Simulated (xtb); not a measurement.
Relaxation of SiF3(CH3) (start shape: square planar, trans C/F, F/F). Method: GFN2-xTB in xtb.

```bash
xtb start.xyz --gfn 2 --chrg 0 --uhf 0 --ohess vtight --cycles 600 --iterations 500
```

```xyz
8

Si     0.047087    -0.656371     0.602478
C     -0.055790     0.777685    -0.713831
H      0.242527     1.718466    -0.251103
H      0.611203     0.555596    -1.546808
H     -1.078685     0.862197    -1.080707
F     -1.615928    -0.354646     1.061167
F      0.139514    -1.944764     1.785083
F      1.710102    -0.958097     0.143789
```

Output:

```
   -------------------------------------------------
          |                Calculation Setup                |
           -------------------------------------------------

          program call               : xtb start.xyz --gfn 2 --chrg 0 --uhf 0 --ohess vtight --cycles 600 --iterations 500
          coordinate file            : start.xyz


           -------------------------------------------------
          |                 G F N 2 - x T B                 |
           -------------------------------------------------

        Reference                      10.1021/acs.jctc.8b01176
      * Hamiltonian:
        H0-scaling (s, p, d)           1.850000    2.230000    2.230000
        zeta-weighting                 0.500000
      * Dispersion:
        s8                             2.700000
        a1                             0.520000
        a2                             5.000000
        s9                             5.000000
      * Repulsion:
        kExp                           1.500000    1.000000
        rExp                           1.000000
      * Coulomb:
        alpha                          2.000000
        third order                    shell-resolved
        anisotropic                    true
        a3                             3.000000
        a5                             4.000000
        cn-shift                       1.200000
        cn-exp                         4.000000
        max-rad                        5.000000


          ...................................................
          :                      SETUP                      :
          :.................................................:
          :  # basis functions                  29          :
          :  # atomic orbitals                  28          :
          :  # shells                           14          :
          :  # electrons                        32          :
          :  max. iterations                   500          :
          :  Hamiltonian                  GFN2-xTB          :
          :  restarted?                      false          :
          :  GBSA solvation                  false          :
          :  PC potential                    false          :
          :  electronic temp.          300.0000000     K    :
          :  accuracy                    1.0000000          :
          :  -> integral cutoff          0.2500000E+02      :
          :  -> integral neglect         0.1000000E-07      :
          :  -> SCF convergence          0.1000000E-05 Eh   :
          :  -> wf. convergence          0.1000000E-03 e    :
          :  Broyden damping             0.4000000          :
          :  net charge                          0          :
          :  unpaired electrons                  0          :
          ...................................................

 iter      E             dE          RMSdq      gap      omega  full diag
   1    -19.6374445 -0.196374E+02  0.943E+00    5.98       0.0  T
   2    -19.7491385 -0.111694E+00  0.795E+00    4.00       1.0  T
   3    -19.7613696 -0.122311E-01  0.402E+00    4.53       1.0  T
   4    -19.7512880  0.100816E-01  0.206E+00    3.11       1.0  T
   5    -19.7733221 -0.220340E-01  0.818E-01    3.96       1.0  T
   6    -19.7704403  0.288178E-02  0.702E-01    3.67       1.0  T
   7    -19.7726270 -0.218673E-02  0.346E-01    4.16       1.0  T
   8    -19.7733769 -0.749902E-03  0.881E-02    3.96       1.0  T
   9    -19.7733878 -0.109156E-04  0.550E-02    3.97       1.0  T
  10    -19.7733999 -0.120813E-04  0.374E-02    3.98       1.0  T
  11    -19.7734090 -0.913329E-05  0.653E-03    3.99       5.4  T
  12    -19.7734093 -0.288208E-06  0.656E-04    4.00      53.9  T
  13    -19.7734093 -0.837282E-09  0.322E-04    4.00     109.8  T

   *** convergence criteria satisfied after 13 iterations ***

         #    Occupation            Energy/Eh            Energy/eV
      -------------------------------------------------------------
         1        2.0000           -0.8878061             -24.1584
       ...           ...                  ...                  ...
        10        2.0000           -0.5083617             -13.8332
        11        2.0000           -0.5076500             -13.8139
        12        2.0000           -0.5009250             -13.6309
        13        2.0000           -0.5004825             -13.6188
        14        2.0000           -0.4977406             -13.5442
        15        2.0000           -0.4890029             -13.3064
        16        2.0000           -0.4525534             -12.3146 (HOMO)
        17                         -0.3057291              -8.3193 (LUMO)
        18                         -0.2368435              -6.4448
        19                         -0.0414951              -1.1291
        20                         -0.0331029              -0.9008
        21                          0.0268379               0.7303
       ...                                ...                  ...
[...]
                             2 C    0.930
     2   6 C    3.988 --     3 H    0.977     4 H    0.977     5 H    0.977
                             1 Si   0.930
     3   1 H    0.995 --     2 C    0.977
     4   1 H    0.995 --     2 C    0.977
     5   1 H    0.995 --     2 C    0.977
     6   9 F    1.230 --     1 Si   1.103
     7   9 F    1.230 --     1 Si   1.103
     8   9 F    1.230 --     1 Si   1.103
 ---------------------------------------------------------------------------

Topologies differ in total number of bonds
Writing topology from bond orders to xtbtopo.mol

molecular dipole:
                 x           y           z       tot (Debye)
 q only:       -0.104       0.643      -0.794
   full:       -0.128       0.789      -0.974       3.203
molecular quadrupole (traceless):
                xx          xy          yy          xz          yz          zz
 q only:        0.421       0.082      -0.076      -0.103       0.627      -0.345
  q+dip:        0.312       0.060      -0.056      -0.077       0.464      -0.256
   full:        0.470       0.091      -0.084      -0.116       0.699      -0.386

           -------------------------------------------------
          |                Geometry Summary                 |
           -------------------------------------------------

      molecular mass/u    :      100.1152663
   center of mass at/Å    :        0.0932117      -0.5741659       0.7094361
  moments of inertia/u·Å² :        0.1223170E+03   0.1423940E+03   0.1424413E+03
rotational constants/cm⁻¹ :        0.1378193E+00   0.1183872E+00   0.1183479E+00

 * 7 selected distances

     #   Z          #   Z                                           value/Å
     1  14 Si       2   6 C                                       1.8702320 (max)
     2   6 C        3   1 H                                       1.0869479 (min)
     2   6 C        4   1 H                                       1.0869990
     2   6 C        5   1 H                                       1.0869909
Refinement of some symmetry elements was terminated before convergence was reached.
Some symmetry elements may remain unidentified.
Molecule has the following symmetry elements: (C3) 3*(sigma)
It seems to be the C3v point group
     1  14 Si       6   9 F                                       1.5871651
     1  14 Si       7   9 F                                       1.5872787
     1  14 Si       8   9 F                                       1.5871663

 * 3 distinct bonds (by element types)

   Z      Z             #   av. dist./Å        max./Å        min./Å
   1 H    6 C           3     1.0869793     1.0869990     1.0869479
   6 C   14 Si          1     1.8702320     1.8702320     1.8702320
   9 F   14 Si          3     1.5872034     1.5872787     1.5871651

           -------------------------------------------------
          |               Frequency Printout                |
           -------------------------------------------------
 projected vibrational frequencies (cm⁻¹)
eigval :       -0.00    -0.00    -0.00     0.00     0.00     0.00
eigval :       64.49   160.80   161.07   240.25   240.34   281.57
eigval :      704.81   824.03   824.04   911.11   934.55   934.64
eigval :     1387.19  1455.56  1455.59  3039.33  3039.68  3046.23
 reduced masses (amu)
   1: 19.30   2: 18.14   3: 18.07   4: 20.80   5: 17.20   6: 14.48   7:  1.46   8: 15.47
   9: 15.47  10: 19.64  11: 19.64  12: 19.71  13: 14.68  14:  5.39  15:  5.38  16: 20.95
  17: 21.46  18: 21.46  19:  3.30  20:  1.56  21:  1.56  22:  1.95  23:  1.95  24:  1.30
 IR intensities (km·mol⁻¹)
   1:  0.61   2:  0.53   3:  0.55   4:  0.29   5:  1.39   6:  2.72   7:  0.00   8:  0.00
   9:  0.00  10: 31.26  11: 31.28  12: 99.73  13:  0.75  14:  4.95  15:  4.99  16:232.63
  17:354.50  18:354.40  19: 50.04  20:  2.92  21:  2.92  22:  9.78  23:  9.75  24:  0.23
 Raman intensities (Ä⁴*amu⁻¹)
   1:  0.00   2:  0.00   3:  0.00   4:  0.00   5:  0.00   6:  0.00   7:  0.00   8:  0.00
   9:  0.00  10:  0.00  11:  0.00  12:  0.00  13:  0.00  14:  0.00  15:  0.00  16:  0.00
  17:  0.00  18:  0.00  19:  0.00  20:  0.00  21:  0.00  22:  0.00  23:  0.00  24:  0.00
 output can be read by thermo (or use thermo option).
 writing <g98.out> molden fake output.
 recommended (thermochemical) frequency scaling factor: 1.0
           -------------------------------------------------
          |             Thermodynamic Functions             |
           -------------------------------------------------

c3v symmetry found (for desy threshold:  0.10E+00) used in thermo

          ...................................................
          :                      SETUP                      :
          :.................................................:
          :  # frequencies                          18      :
          :  # imaginary freq.                       0      :
          :  linear?                             false      :
          :  only rotor calc.                    false      :
          :  symmetry                              c3v      :
          :  rotational number                       3      :
          :  scaling factor                  1.0000000      :
          :  rotor cutoff                   50.0000000 cm⁻¹ :
          :  imag. cutoff                  -20.0000000 cm⁻¹ :
          :.................................................:

    mode    ω/cm⁻¹     T·S(HO)/kcal·mol⁻¹    T·S(FR)/kcal·mol⁻¹   T·S(vib)
   ------------------------------------------------------------------------
       1     64.49    -1.28651 ( 73.45%)    -0.98061 ( 26.55%)    -1.20530
       2    160.80    -0.75741 ( 99.07%)    -0.71027 (  0.93%)    -0.75697
       3    161.07    -0.75646 ( 99.08%)    -0.70977 (  0.92%)    -0.75603
       4    240.25    -0.53697 ( 99.81%)    -0.59140 (  0.19%)    -0.53707
       5    240.34    -0.53677 ( 99.81%)    -0.59128 (  0.19%)    -0.53687
       6    281.57    -0.45441 ( 99.90%)    -0.54440 (  0.10%)    -0.45449
   ------------------------------------------------------------------------

   temp. (K)  partition function   enthalpy   heat capacity  entropy
                                   cal/mol     cal/K/mol   cal/K/mol   J/K/mol
 298.15  VIB   40.9                 2458.981     14.462     15.346
         ROT  0.401E+05              888.752      2.981     24.044
         INT  0.164E+07             3347.734     17.442     39.391
         TR   0.969E+27             1481.254      4.968     39.703
         TOT                        4828.9874    22.4106    79.0940   330.9293

       T/K    H(0)-H(T)+PV         H(T)/Eh          T*S/Eh         G(T)/Eh
   ------------------------------------------------------------------------
    298.15    0.769548E-02    0.525874E-01    0.375801E-01    0.150073E-01
   ------------------------------------------------------------------------

         :::::::::::::::::::::::::::::::::::::::::::::::::::::
         ::                  THERMODYNAMIC                  ::
         :::::::::::::::::::::::::::::::::::::::::::::::::::::
         :: total free energy         -19.762664293354 Eh   ::
         ::.................................................::
         :: total energy              -19.777671618865 Eh   ::
         :: zero point energy           0.044891950803 Eh   ::
         :: G(RRHO) w/o ZPVE           -0.029884625292 Eh   ::
         :: G(RRHO) contrib.            0.015007325511 Eh   ::
         :::::::::::::::::::::::::::::::::::::::::::::::::::::

optimized geometry written to: xtbopt.xyz


           -------------------------------------------------
          | TOTAL ENERGY              -19.777671618865 Eh   |
          | TOTAL ENTHALPY            -19.725084186724 Eh   |
          | TOTAL FREE ENERGY         -19.762664293354 Eh   |
          | GRADIENT NORM               0.000111839207 Eh/α |
          | HOMO-LUMO GAP               8.540866151684 eV   |
           -------------------------------------------------
```

Outcome: the intended bonds are there, in a shape that is four-coordinate with largest angles of 114° and 114°; minimum. Bonds are judged by distance (1.2 times the sum of covalent radii, 1.32 for bridging hydrogen, 1.5 where pieces are held stiffly; atoms across a flat four-ring of two O, N, S or halogen bridges, and doubly bridged s-block atoms, are not joined).
